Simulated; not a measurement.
Pulling on the O3–H4 bond in H2OPb (SMILES [OH][PbH]) (multiplicity 1 held, fragments rigid). Energies count from the point at 0.964 Å.
Geometry at that point (charge 0, multiplicity 1):
```xyz
4

Pb    -0.120    -0.102     0.141
H     -1.486     0.021    -1.143
O      1.299     0.894    -1.058
H      0.945     1.158    -1.914
```

Restricted levels (R-, RO-) in cc, def2 and unpolarised 6-31G sets keep to the state of the molecule at rest. Unrestricted levels (U-) break spin symmetry where that is lower. Active spaces are followed from a long bond inwards. Of the coupled-cluster curves, these end over 12 kcal/mol above U-CCSD(T), on another limit or by the restricted method's failure: R-CCSD/def2-SVP. Levels need not reach the same state.

Frozen-core correlation. Filled d and f shells under p-block atoms count as core.

Codes used: unnamed code (Gaussian basis) for Hartree–Fock, density functionals and correlated methods.  In def2 rows elements past Kr take small-core potentials, without spin–orbit coupling.

Energies in eV.

| R (Å) | R-HF/def2-SVP | U-HF/def2-SVP | R-CCSD/def2-SVP | FIC-MRCISD+Q on CASSCF(4,3)/def2-SVP |
|---|---|---|---|---|
| 0.771 | 1.42 | 1.42 | 1.63 | 1.63 |
| 0.867 | 0.22 | 0.22 | 0.32 | 0.32 |
| 0.964 | 0.00 | 0.00 | 0.00 | 0.00 |
| 1.060 | 0.30 | 0.30 | 0.19 | 0.19 |
| 1.156 | 0.86 | 0.86 | 0.64 | 0.63 |
| 1.301 | 1.89 | 1.89 | 1.49 | 1.45 |
| 1.445 | 2.94 | 2.77 | 2.34 | 2.28 |
| 1.686 | 4.53 | 3.34 | 3.53 | 3.38 |
| 1.927 | 5.85 | 3.50 | 4.35 | 4.08 |
| 2.216 | 7.08 | 3.55 | 4.94 | 4.51 |
| 2.602 | 8.28 | 3.55 | 5.30 | 4.71 |
| 3.084 | 9.28 | 3.56 | 5.46 | 4.77 |

Doubts at one or more of the structures used: a restricted determinant that unrestricted orbitals would lower (R-HF/def2-SVP, R-CCSD/def2-SVP); a spin-contaminated determinant (U-HF/def2-SVP); T1 above 0.05 (R-CCSD/def2-SVP); other coupled-cluster roots lie near (R-CCSD/def2-SVP); active orbitals that take no part (FIC-MRCISD+Q on CASSCF(4,3)/def2-SVP).

The program is a code for electronic structure.
